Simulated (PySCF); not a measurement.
Species: Cu(AsMe3)(SH), C3H10AsCuS (singlet state).
SMILES: `C[As](C)(C)->[Cu][SH]`

The closed-shell ground state was solved at several levels (PySCF, density fitting, gas phase). Isolated species at its PBE0-D3(BJ)/def2-SVP geometry, gas phase. The calculation is non-relativistic and has no spin–orbit coupling, an omission that weighs most on arsenic.

| level | basis functions | HOMO (eV) | LUMO (eV) | gap (eV) | dipole (D) |
| --- | --- | --- | --- | --- | --- |
| CAM-B3LYP/def2-SVPD | 239 | -6.81 | 0.28 | 7.09 | 8.94 |
| B3LYP/pcSseg-1 (pcSseg-2 on Cu) | 239 | -5.11 | -0.23 | 4.88 | 8.50 |
| PBE/pcSseg-1 (pcSseg-2 on Cu) | 239 | -4.25 | -0.84 | 3.41 | 8.08 |

Task: What might PBE0/pcSseg-1 (pcSseg-2 on Cu) (239 basis functions) give for the same quantities?

Result: HOMO -5.35 eV, LUMO -0.03 eV, gap 5.32 eV, dipole 8.75 D.

Task: Over all these levels, which gives the widest orbital gap and which the narrowest?

Result: CAM-B3LYP/def2-SVPD (range-separated hybrid) has the widest, 7.09 eV, and PBE/pcSseg-1 (pcSseg-2 on Cu) (GGA) the narrowest, 3.41 eV. Functional and basis both differ between the two, so the spread mixes both effects.

Task: In the pcSseg-1 (pcSseg-2 on Cu) basis, how does the gap go with the fixed share of exact exchange?

Result: PBE (0 %) 3.41 eV; B3LYP (20 %) 4.88 eV; PBE0 (25 %) 5.32 eV. Each rise in the share widens the gap here.

Task: How far do the dipole and the HOMO energy spread over the levels?

Result: The dipole runs from 8.08 to 8.94 D (mean 8.57 D) and the HOMO from -6.81 to -4.25 eV.

Wall times with 16 atoms in the input: B3LYP/pcSseg-1 Cu:pcSseg-2 NMR shielding, 98 s; PBE0/pcSseg-1 Cu:pcSseg-2 NMR shielding, 2.8 min; PBE/pcSseg-1 Cu:pcSseg-2 NMR shielding, 3.4 min; TDDFT CAM-B3LYP/def2-SVPD, 3.6 min. They ran on one thread of AMD EPYC. The times give a sense of scale, and aren't a controlled comparison. The hosts were shared with other jobs, which can slow a run.
